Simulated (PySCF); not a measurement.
Al(Me)(OH)2(PH3) (CH8AlO2P), SMILES P.[OH][Al]([CH3])[OH] (of its parts, which are bonded in the computed structure), neutral, multiplicity 1. Atoms are numbered in the order given.

```xyz
13

Al     0.0664     0.3028     0.6641
C      2.0067     0.3396     0.8705
H      2.4548    -0.6674     0.9351
H      2.3131     0.8825     1.7824
H      2.4844     0.8584     0.0211
O     -0.9892    -0.5908     1.6962
H     -0.6943    -1.1386     2.4275
O     -0.6901     1.6466    -0.1271
H     -1.6121     1.8541     0.0536
P     -0.2180    -0.8746    -1.6458
H      0.1217    -2.1498    -2.1836
H      0.3090    -0.0834    -2.6984
H     -1.5749    -0.8565    -2.0595
```
Charge 0, spin multiplicity 1.

The structure is a stationary point at r2SCAN-D4/def2-SVP. The structure was generated by enumeration; whether it is a known compound was not checked. One conformer was computed; it need not be the lowest.

Method: PBE/def2-TZVP (PySCF).

ESP charges are fitted to the potential on shells at 1.4 to 2.0 van der Waals radii. Atomic charges (e):

| atom | ESP fit | meta-Löwdin |
|---|---|---|
| Al1 | ? | 0.96 |
| C2 | -0.92 | -0.68 |
| H3 | 0.16 | 0.12 |
| H4 | 0.19 | 0.13 |
| H5 | 0.21 | 0.13 |
| O6 | ? | -0.78 |
| H7 | 0.41 | 0.34 |
| O8 | ? | -0.78 |
| H9 | 0.41 | 0.34 |
| P10 | ? | 0.11 |
| H11 | 0.04 | 0.03 |
| H12 | 0.06 | 0.05 |
| H13 | 0.06 | 0.05 |

### Question
Fill in the missing entries. (The exact figures need the calculation; the answer reports its results.)

### Answer

- Al1, ESP fit: 1.04
- O6, ESP fit: -0.87
- O8, ESP fit: -0.80
- P10, ESP fit: 0.01
